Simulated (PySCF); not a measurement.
Geometry:
```csv
atom,x (Å),y (Å),z (Å)
C1,2.557,-1.163,-0.464
O2,1.256,-0.671,-0.582
C3,0.951,0.348,0.332
Si4,-0.852,0.858,-0.001
Si5,-2.051,-1.144,-0.186
P6,-1.598,2.009,1.812
H7,2.745,-1.589,0.542
H8,2.686,-1.958,-1.212
H9,3.313,-0.375,-0.649
H10,1.044,-0.003,1.382
H11,1.639,1.214,0.225
H12,-0.936,1.661,-1.262
H13,-1.701,-2.015,0.979
H14,-3.526,-0.887,-0.154
H15,-1.719,-1.858,-1.455
H16,-0.975,3.239,1.432
H17,-2.842,2.346,1.197
```

Geometry: PBE0-D3(BJ)/def2-SVP; GIAO shifts from PySCF 2.14, gas phase, non-relativistic, averaged over equivalent atoms.

At KT2/pcSseg-1 (178 basis functions, 32 s wall time on 1 thread of an x86-64 server CPU, shared host):
| atoms | δ (ppm) |
| --- | --- |
| C3 | 66.3 |
| C1 | 64.6 |
| O2 | 25.0 |
| Si4 | -45.2 |
| Si5 | -105.6 |
| P6 | -281.5 |
| H12 | 4.82 |
| H11 | 3.51 |
| H13/H14/H15 | 3.49 |
| H7/H8/H9 | 3.37 |
| H10 | 3.06 |
| H16/H17 | 1.72 |

δ = σ(ref) − σ, references computed at the same level: TMS for ¹³C (183.22 ppm) and ²⁹Si (361.05 ppm) and ¹H (31.18 ppm); ¹⁷O (330.66 ppm) against H2O; ³¹P (325.43 ppm) vs H3PO4.

Question: What do these become at PBE0/pcSseg-1?

Answer: 
```
      atoms  δ at PBE0/pcSseg-1  change
         C3                63.7    -2.6
         C1                63.4    -1.2
         O2                11.3   -13.7
        Si4               -43.0    +2.2
        Si5              -102.1    +3.5
         P6              -292.1   -10.6
        H12                4.68   -0.14
        H11                3.32   -0.19
H13/H14/H15                3.49   +0.00
   H7/H8/H9                3.29   -0.08
        H10                2.90   -0.16
    H16/H17                1.68   -0.04
```

δ = σ(ref) − σ, references computed at the same level: ¹³C (184.41 ppm) and ²⁹Si (351.99 ppm) and ¹H (31.27 ppm) vs TMS; ¹⁷O (334.56 ppm) vs H2O; ³¹P (310.13 ppm) vs H3PO4.

The largest change is at O2 (ether oxygen). Cost: 178 basis functions, 22 s wall time on 1 thread of an x86-64 server CPU, shared host.

Experimental scales use liquid or dissolved standards, which lie at an offset from isolated H2O (liquid H2O: subtract about 36 ppm) and H3PO4.
